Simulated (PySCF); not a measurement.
Cost against size for one kind of job: PBE0-D3(BJ)/def2-SVP geometry optimisation, gas phase (PySCF 2.14.0); work: geometry optimisation from a GFN2-xTB start shaken at random. Hardware: one thread of an Arm Neoverse V2, on a shared host. Times come from a shared host and carry two figures at best. Peak memory is the resident size of the whole Python process, interpreter and libraries included.

```tsv
species (SMILES)	atoms	electrons	basis functions	SCF cycles	gradient evaluations	wall time	peak memory
C[SiH2]SC	12	50	104	52	9	28 s	0.42 GiB
N#C[BH2-][P+](F)(F)F	9	62	112	75	11	?	?
C[NH2+][B@H-](F)C#N	12	46	114	96	14	53 s	0.48 GiB
[GeH3][O][SiH2]Br	9	94	121	65	11	?	?
NC(=O)[SiH2][AsH2]	11	74	122	80	12	78 s	0.48 GiB
[H]/N=C\[SiH2]/C=N/C	14	54	128	36	5	26 s	0.52 GiB
C=Cc1pc(C=C)c([SiH3])[p-]1	19	96	197	49	7	2.5 min	0.87 GiB
```

Q: Estimate the withheld figures.

A: `N#C[BH2-][P+](F)(F)F`: 51 s, 0.45 GiB; `[GeH3][O][SiH2]Br`: 82 s, 0.50 GiB.

Q: With all rows, how does the wall time grow with the number of basis functions N?

A: A straight line through log(time) against log(N) has slope 2.1 between N = 104 and 197, and the rows scatter about it by a factor of about 1.6 (standard error of the fit). This is a fit to these rows, whose iteration counts differ, not the method's formal scaling.

Q: Which species took longest, and how many times the shortest run?

A: `C=Cc1pc(C=C)c([SiH3])[p-]1`, at 2.5 min: about 5.8 times the shortest (26 s).
